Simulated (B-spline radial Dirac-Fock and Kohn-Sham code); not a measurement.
The computed values come from a radial B-spline solver: ΔSCF Dirac-Fock with Breit, self-energy and vacuum polarisation, finite nucleus, configuration average. Free neutral atoms.

Task: Order these X-ray lines by photon energy, lowest first.
A. Tm Lℓ
B. U Mβ
C. Te Lγ2
D. La Lα2
E. Ta Lℓ
F. La Lβ3

Result: B (3338.9 eV), D (4633.7 eV), C (4816.5 eV), F (5144.6 eV), A (6335.9 eV), E (7165.9 eV).
